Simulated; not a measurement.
No2+, 100 electrons, occupied as [Rn] 5f14.

Calculated with a radial shooting solver on a logarithmic mesh with Libxc functionals: Dirac Kohn-Sham, PBE, spin-unpolarised, spherical densities, finite nucleus; Fermi nuclear charge, rms radius 5.9 fm (estimated from 0.836 A^(1/3) + 0.57 fm).

Energy parts (hartree):
total: -36758.9876
kinetic: 48009.1211
electron-nucleus: -97646.2730
Hartree: 13461.1426
exchange-correlation: -582.9783

Orbitals (lengths in bohr, moments of r in powers of bohr; <r^-3> diverges for s and p1/2):
orbital	occ.	eigenvalue (hartree)	<r^4>	<r>	<r^-3>	<1/r>	small-component weight
1s1/2	2	-5493.384	1.109e-07	0.01162	-	149.4	1.63e-01
2s1/2	2	-1069.046	0.00001418	0.04784	-	38.79	3.92e-02
2p1/2	2	-1036.488	7.781e-06	0.03804	-	38.91	3.96e-02
2p3/2	4	-798.1299	0.00001798	0.04974	51770	25.71	3.18e-02
3s1/2	2	-278.6746	0.0005041	0.1253	-	13.91	1.37e-02
3p1/2	2	-263.3329	0.0004171	0.1169	-	13.85	1.37e-02
3p3/2	4	-206.9509	0.0007648	0.1377	13450	10.34	1.14e-02
3d3/2	4	-182.8413	0.0004708	0.1180	2419	10.24	1.13e-02
3d5/2	6	-172.1824	0.0005551	0.1240	1739	9.622	1.07e-02
4s1/2	2	-75.33729	0.009740	0.2700	-	5.964	5.16e-03
4p1/2	2	-68.11283	0.009625	0.2666	-	5.863	5.07e-03
4p3/2	4	-52.67216	0.01640	0.3060	3757	4.663	4.18e-03
4d3/2	4	-41.29585	0.01622	0.2991	648.4	4.491	3.96e-03
4d5/2	6	-38.58749	0.01863	0.3103	451.6	4.271	3.76e-03
4f5/2	6	-23.59607	0.01689	0.2921	118.3	4.038	3.42e-03
4f7/2	8	-22.83484	0.01803	0.2974	109.0	3.956	3.34e-03
5s1/2	2	-17.79146	0.1558	0.5464	-	2.717	1.82e-03
5p1/2	2	-14.76065	0.1780	0.5612	-	2.607	1.71e-03
5p3/2	4	-10.69727	0.3087	0.6439	980.8	2.143	1.37e-03
5d3/2	4	-6.26832	0.4678	0.7009	146.0	1.923	1.14e-03
5d5/2	6	-5.67244	0.5497	0.7290	99.44	1.833	1.07e-03
5f5/2	6	-0.80921	3.825	1.030	14.16	1.305	5.85e-04
5f7/2	8	-0.72313	4.732	1.072	12.50	1.259	5.50e-04
6s1/2	2	-2.88065	3.887	1.209	-	1.119	4.34e-04
6p1/2	2	-1.97475	6.287	1.346	-	0.9925	3.47e-04
6p3/2	4	-1.36511	13.96	1.634	133.3	0.7882	2.30e-04

The highest occupied level is 5f7/2 at -19.677 eV. Summed over all electrons, <r^2> = 51.39 bohr^2, which gives a Langevin (diamagnetic) susceptibility term of -40.7 x 10^-6 cm^3/mol. The density falls to 0.001 e/bohr^3 at r = 3.46 bohr.

The run behind this needed 0.21 s on one thread (processor not recorded).
